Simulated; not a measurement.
Abridged output of a molecular run:

```
Functional definition: HF
3457 factors; integrals over basis functions are off by at most 1.2e-3 eV
mean field evaluation 1: about -18368.9755 eV, gradient 8.8e1 eV
mean field evaluation 2: about -18369.7251 eV, gradient 8.9e1 eV
mean field evaluation 4: about -18383.1281 eV, gradient 1.2e1 eV
mean field evaluation 8: about -18383.4808 eV, gradient 1.0e0 eV
mean field evaluation 16: about -18383.4838 eV, gradient 6.8e-6 eV
mean field -18383.48382246 eV, -675.5805697025 hartree, gradient 6.8e-6 eV, S^2 0.000000; 0 other end points of the search recorded, 0 dependent functions left out
10 core orbitals not correlated: weight in the atoms' cores, before any rotation towards them, 1.000 or more for the frozen orbitals, at most 0.000 for the correlated occupied ones
reference -18383.48382246 eV, -675.5805697025 hartree; 40, 40 occupied and 512, 512 virtual orbitals, 3457 factors
second order -72.74937073 eV of doubles, -0.00000000 eV of singles
cycle   1  -69.90497342 eV  change     2.8e0 eV  update   3.1e-1
cycle   2  -72.16245563 eV  change    -2.3e0 eV  update   1.8e-1
cycle   3  -72.84834360 eV  change   -6.9e-1 eV  update   5.9e-2
cycle   4  -72.86079617 eV  change   -1.2e-2 eV  update   2.3e-2
cycle   5  -72.82334458 eV  change    3.7e-2 eV  update   8.4e-3
cycle   6  -72.82247921 eV  change    8.7e-4 eV  update   3.5e-3
cycle   7  -72.82483225 eV  change   -2.4e-3 eV  update   1.4e-3
cycle   8  -72.82363499 eV  change    1.2e-3 eV  update   5.5e-4
cycle   9  -72.82335120 eV  change    2.8e-4 eV  update   2.5e-4
cycle  10  -72.82408883 eV  change   -7.4e-4 eV  update   1.3e-4
cycle  11  -72.82373825 eV  change    3.5e-4 eV  update   6.5e-5
cycle  12  -72.82361664 eV  change    1.2e-4 eV  update   3.5e-5
cycle  13  -72.82371545 eV  change   -9.9e-5 eV  update   1.5e-5
perturbative correction -3.40136806 eV, -0.1249979707 hartree
Total energy: -18459.70890597 eV, -678.3817898544 hartree
```

Its atoms:

Cartesian coordinates in Å:
```
C -2.362 0.815 1.101
O -1.508 0.693 0.011
W 0.232 -0.069 -0.197
O 1.943 -0.931 -0.443
O 0.537 0.426 1.658
O -0.325 -1.699 0.572
C 0.155 -2.498 1.603
O 1.185 1.487 -0.641
C 2.459 1.968 -0.358
O -0.342 -0.377 -1.952
C -1.378 -0.051 -2.818
H -3.142 1.549 0.877
H -2.841 -0.149 1.314
H -1.812 1.126 1.997
H 2.083 -1.855 -0.228
H 0.822 1.320 1.854
H 0.405 -1.882 2.473
H -0.610 -3.229 1.878
H 1.053 -3.049 1.293
H 3.198 1.172 -0.497
H 2.683 2.804 -1.025
H 2.524 2.326 0.679
H -1.709 -0.950 -3.347
H -1.033 0.683 -3.552
H -2.217 0.370 -2.251
```

Q: Which basis set was used?
A. def2-TZVPP
B. def2-SVP
C. cc-pV(D+d)Z
D. def2-QZVPP

A: A. It gives 562 functions.

Q: Write the keys of the input that set method, charge and spin (a neutral closed shell needs none for the last two).

A: 
```yaml
correlation: {method: ccsd_t}
```

Wall times of runs on this molecule (25 atoms): CCSD(T)/def2-SVP single point, 5.5 s; CCSD(T)/def2-TZVPP single point, 82 s. They ran on one NVIDIA H100 GPU, with 11 threads of AMD EPYC 7R13. The hosts were shared, so the times are rough. The program was a development build.
